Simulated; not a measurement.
## Nudged elastic band run: Be18HF

Input file:

```yaml
crystal:
  lattice:
    - [4.58, 0.0, 0.0]
    - [3.435, 5.949595, 0.0]
    - [0.0, 0.0, 15.58843]
  atoms:
    - { symbol: Be, position: [0.0, 0.0, 0.0641501] }
    - { symbol: Be, position: [0.5, 0.0, 0.0641501] }
    - { symbol: Be, position: [0.0, 0.3333333, 0.0641501] }
    - { symbol: Be, position: [0.5, 0.3333333, 0.0641501] }
    - { symbol: Be, position: [0.0, 0.6666667, 0.0641501] }
    - { symbol: Be, position: [0.5, 0.6666667, 0.0641501] }
    - { symbol: Be, position: [-0.16763604, 0.22285528, 0.17937948] }
    - { symbol: Be, position: [0.33244822, 0.22331307, 0.18007566] }
    - { symbol: Be, position: [-0.16807144, 0.55660144, 0.17991841] }
    - { symbol: Be, position: [0.33320387, 0.55585015, 0.17983754] }
    - { symbol: Be, position: [-0.16719398, 0.88976578, 0.18017434] }
    - { symbol: Be, position: [0.33230223, 0.88968139, 0.17971975] }
    - { symbol: Be, position: [0.00036317, 0.0008955, 0.29494749] }
    - { symbol: Be, position: [0.49926798, 8.38e-06, 0.29602965] }
    - { symbol: Be, position: [-0.00096087, 0.33326719, 0.29503613] }
    - { symbol: Be, position: [0.50074831, 0.33336841, 0.29575239] }
    - { symbol: Be, position: [0.00049751, 0.66615421, 0.29550788] }
    - { symbol: Be, position: [0.49935548, 0.66724226, 0.29570838] }
    - { symbol: F, position: [0.34653215, 0.07804284, 0.48763699] }
    - { symbol: H, position: [0.197297, 0.09331547, 0.44320001] }
basis:
  ecutwfc: 420.0
kpoints:
  mp_grid: { grid: [5, 4, 1] }
hamiltonian:
  xc: pbe
  dispersion: d3bj
scf:
  occupations: { method: gaussian, width: 0.15 }
  lower_state_search: "off"
neb:
  images: 7
  f_tol: 0.03
  initial_path: idpp
  max_iterations: 21
  spring: 1.0
  constraints: [{ sites: [0, 1, 2, 3, 4, 5] }]
  final_atoms:
    - { symbol: Be, position: [0.0, 0.0, 0.06415014] }
    - { symbol: Be, position: [0.5, 0.0, 0.06415014] }
    - { symbol: Be, position: [2.0e-08, 0.33333331, 0.06415014] }
    - { symbol: Be, position: [0.50000002, 0.33333331, 0.06415014] }
    - { symbol: Be, position: [4.0e-08, 0.66666661, 0.06415014] }
    - { symbol: Be, position: [0.50000004, 0.66666661, 0.06415014] }
    - { symbol: Be, position: [-0.16671005, 0.22292563, 0.18169068] }
    - { symbol: Be, position: [0.33292715, 0.22283716, 0.17762324] }
    - { symbol: Be, position: [-0.15926854, 0.55106417, 0.18267516] }
    - { symbol: Be, position: [0.32953719, 0.55436831, 0.17812268] }
    - { symbol: Be, position: [-0.16798816, 0.89071005, 0.17949093] }
    - { symbol: Be, position: [0.32952252, 0.89312255, 0.18053815] }
    - { symbol: Be, position: [0.00499683, -0.00605313, 0.2874335] }
    - { symbol: Be, position: [0.51326752, -0.01763473, 0.298895] }
    - { symbol: Be, position: [-0.01111671, 0.3346055, 0.29633435] }
    - { symbol: Be, position: [0.51344138, 0.34090278, 0.2991136] }
    - { symbol: Be, position: [-0.01005577, 0.68121331, 0.2938874] }
    - { symbol: Be, position: [0.50148969, 0.67166728, 0.29881791] }
    - { symbol: F, position: [0.33381042, 0.22289109, 0.36137905] }
    - { symbol: H, position: [0.31738409, 0.57816854, 0.34970374] }
  order_check: false
```

Launched with:

```bash
$ dft run input.yaml --threads 1 --pin off --max-ram 3072MiB --backend cpu --events-out ev --progress --plain --runs-dir out
```

Output, in part (warnings, iteration lines):

```
NEB end point (image 0): max|allowed force component| = 2.660e-2 eV/Å (the criterion of neb.relax_end_points is 1.000e-2)
NEB end point (image 8): max|allowed force component| = 1.572e-2 eV/Å (the criterion of neb.relax_end_points is 1.000e-2)
NEB iter   1: max|band force component| = 5.256e0 eV/Å  barrier→ = 2.7322 eV  barrier← = 4.2766 eV  Δτ_max = 0.2000 Å  (65 SCF iters)
NEB iter   2: max|band force component| = 4.926e0 eV/Å  barrier→ = 1.6831 eV  barrier← = 3.2274 eV  Δτ_max = 0.2000 Å  (53 SCF iters)
NEB iter   3: max|band force component| = 3.558e1 eV/Å  barrier→ = 3.2514 eV  barrier← = 4.7958 eV  Δτ_max = 0.1036 Å  (53 SCF iters)
NEB iter   4: max|band force component| = 3.356e0 eV/Å  barrier→ = 0.7696 eV  barrier← = 2.3140 eV  Δτ_max = 0.2000 Å  (49 SCF iters)
NEB iter   5: max|band force component| = 2.053e0 eV/Å  barrier→ = 0.5355 eV  barrier← = 2.0799 eV  Δτ_max = 0.2000 Å  (48 SCF iters)
NEB iter   6: max|band force component| = 5.956e-1 eV/Å  barrier→ = 0.3116 eV  barrier← = 1.8560 eV  Δτ_max = 0.2000 Å  (48 SCF iters)
NEB iter   7: max|band force component| = 5.995e-1 eV/Å  barrier→ = 0.3001 eV  barrier← = 1.8445 eV  Δτ_max = 0.2000 Å  (46 SCF iters)
NEB iter   8: max|band force component| = 7.191e-1 eV/Å  barrier→ = 0.3122 eV  barrier← = 1.8566 eV  Δτ_max = 0.1011 Å  (48 SCF iters)
NEB iter   9: max|band force component| = 4.465e-1 eV/Å  barrier→ = 0.2936 eV  barrier← = 1.8379 eV  CI = image 4  Δτ_max = 0.1027 Å  (44 SCF iters)
NEB iter  10: max|band force component| = 2.243e1 eV/Å  barrier→ = 1.7156 eV  barrier← = 3.2600 eV  CI = image 2  Δτ_max = 0.0513 Å  (46 SCF iters)
NEB iter  11: max|band force component| = 1.791e1 eV/Å  barrier→ = 1.2678 eV  barrier← = 2.8122 eV  CI = image 2  Δτ_max = 0.1004 Å  (41 SCF iters)
NEB iter  12: max|band force component| = 1.381e1 eV/Å  barrier→ = 0.8366 eV  barrier← = 2.3810 eV  CI = image 2  Δτ_max = 0.2000 Å  (42 SCF iters)
NEB iter  13: max|band force component| = 4.729e0 eV/Å  barrier→ = 0.4360 eV  barrier← = 1.9804 eV  CI = image 4  Δτ_max = 0.1978 Å  (46 SCF iters)
NEB iter  14: max|band force component| = 1.240e0 eV/Å  barrier→ = 0.2976 eV  barrier← = 1.8420 eV  CI = image 4  Δτ_max = 0.2000 Å  (43 SCF iters)
NEB iter  15: max|band force component| = 1.014e0 eV/Å  barrier→ = 0.2888 eV  barrier← = 1.8332 eV  CI = image 4  Δτ_max = 0.1339 Å  (44 SCF iters)
NEB iter  16: max|band force component| = 5.824e-1 eV/Å  barrier→ = 0.3133 eV  barrier← = 1.8577 eV  CI = image 4  Δτ_max = 0.1322 Å  (43 SCF iters)
NEB iter  17: max|band force component| = 1.748e-1 eV/Å  barrier→ = 0.2937 eV  barrier← = 1.8381 eV  CI = image 4  Δτ_max = 0.0713 Å  (41 SCF iters)
NEB iter  18: max|band force component| = 8.708e-2 eV/Å  barrier→ = 0.2860 eV  barrier← = 1.8304 eV  CI = image 4  Δτ_max = 0.0353 Å  (40 SCF iters)
NEB iter  19: max|band force component| = 6.942e-2 eV/Å  barrier→ = 0.2855 eV  barrier← = 1.8299 eV  CI = image 4  Δτ_max = 0.2000 Å  (36 SCF iters)
NEB iter  20: max|band force component| = 8.366e-1 eV/Å  barrier→ = 0.2853 eV  barrier← = 1.8297 eV  CI = image 4  Δτ_max = 0.0981 Å  (39 SCF iters)
NEB iter  21: max|band force component| = 2.771e-1 eV/Å  barrier→ = 0.2852 eV  barrier← = 1.8296 eV  CI = image 4  Δτ_max = 0.2000 Å  (35 SCF iters)
Error: NEB band did not converge after 21 iterations: max|band force component| = 2.77e-1 eV/Å (threshold 3.0e-2); raise `neb.max_iterations` in a new run, which can start from the last band evaluated (`neb.initial_path`, with `crystal.atoms` and `neb.final_atoms` set to its first and last images), …
```

The run ended unconverged. The band didn't meet its force threshold, so its energies are provisional: the largest band force was still 0.28 eV/Å, and over the last iterations the top stayed at 0.29 eV. Limits of this set-up: coarse k mesh, thin slab, slab without dipole correction.

Final band (atoms are numbered from 1 in the order of the input):

```csv
image,path coordinate (Å),energy (eV),F19–H20 (Å),Be14–F19 (Å),Be15–F19 (Å)
0,0.00,0.000,0.94,3.05,3.44
1,0.73,0.004,0.94,3.08,3.50
2,1.45,0.006,0.94,2.99,3.43
3,2.18,0.079,0.96,2.28,3.06
4,2.90,0.285,1.18,1.68,2.81
5,3.97,-0.776,2.38,1.46,2.99
6,5.05,-1.024,2.47,1.53,2.36
7,6.15,-1.208,2.68,1.62,1.66
8,7.26,-1.544,2.41,1.73,1.70
```

The run took 37 min on 1 thread of Arm Neoverse V1 (shared host), peak memory 1 GiB.
